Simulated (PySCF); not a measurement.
# Löwdin shares of the frontier orbitals

Compound: C₅H₃ClOP₂.
Numbering: `[O:1]=[CH:2][c:3]1[cH:4][c:5]([Cl:6])[p:7][cH:8][p:9]1` (hydrogens: H10 on C2; H11 on C4; H12 on C8)

Level of theory: TDDFT B3LYP/def2-SVPD, vertical, gas phase, core orbitals frozen in the response in PySCF. The structure is a single GFN2-xTB conformer in the gas phase; no vibrational or solvent corrections. Torsions of this conformer, `[O:1]=[CH:2][c:3]1[cH:4][c:5]([Cl:6])[p:7][cH:8][p:9]1`: O1–C2–C3–C4 0°.

Kohn–Sham orbitals with the atoms that hold most of them (Löwdin shares over 4%, at most four atoms; ? is withheld):

```tsv
orbital	ε (eV)	atoms
LUMO+2	-0.84	C2 26%, O1 18%, P7 15%, C5 11%
LUMO+1	-2.61	P9 27%, C8 22%, C5 14%, C4 12%
LUMO	-3.46	?
HOMO	?	?
HOMO-1	-7.66	O1 56%, C2 13%, C3 9%, H10 7%
HOMO-2	-8.05	P9 34%, P7 30%, C8 10%, C3 6%
HOMO-3	-8.24	C8 29%, C4 16%, P7 16%, C3 12%
```

Question: Which atoms hold the LUMO, and with what shares?

Answer: P7 (bonded to 2 C) 24%; C3 (bonded to 2 C and P) 13%; P9 (bonded to 2 C) 12%; C8 (bonded to 2 P and H) 11%. By element: phosphorus 37%, carbon 24% or more.

Question: Which atoms hold the HOMO, and with what shares?

Answer: Cl6 (bonded to C) 22%; C5 (bonded to C, Cl and P) 18%; P9 (bonded to 2 C) 17%; C3 (bonded to 2 C and P) 12%. By element: carbon 30% or more, chlorine 22%, phosphorus 17% or more.

Question: What is the HOMO energy, and the HOMO–LUMO gap?

Answer: ε(HOMO) = -7.43 eV; the gap is 3.98 eV (0.1462 hartree).

Question: How does S1 compare with the orbital gap of 3.98 eV?

Answer: S1 is at 3.06 eV (f = 0.0006), 0.92 eV below the gap, made of HOMO-1→LUMO (95%). Its leading pair isn't HOMO and LUMO; the energies of that pair differ by 4.21 eV. 

Question: One configuration dominates each of S1, S2, S3 and S5. Which, and how do the shares of the two leading atoms of either orbital change from the occupied to the empty one?

Answer: 
- S1 (3.06 eV, f 0.0006), HOMO-1→LUMO (95%): O1 56% → at most 11%, C2 13% → at most 11%, P7 at most 8% → 24%, C3 9% → 13%
- S2 (3.55 eV, f 0.059), HOMO→LUMO (74%): Cl6 22% → at most 11%, C5 18% → at most 11%, P7 at most 13% → 24%, C3 12% → 13%
- S3 (3.64 eV, f 0.0075), HOMO-2→LUMO (98%): P9 34% → 12%, P7 30% → 24%, C3 6% → 13%
- S5 (4.18 eV, f 0.0012), HOMO-1→LUMO+1 (92%): O1 56% → at most 13%, C2 13% → at most 13%, P9 at most 8% → 27%, C8 at most 8% → 22%

Time: 36 s; peak memory 0.86 GiB. Hardware: one thread of an Intel Xeon Platinum 8488C, shared host.
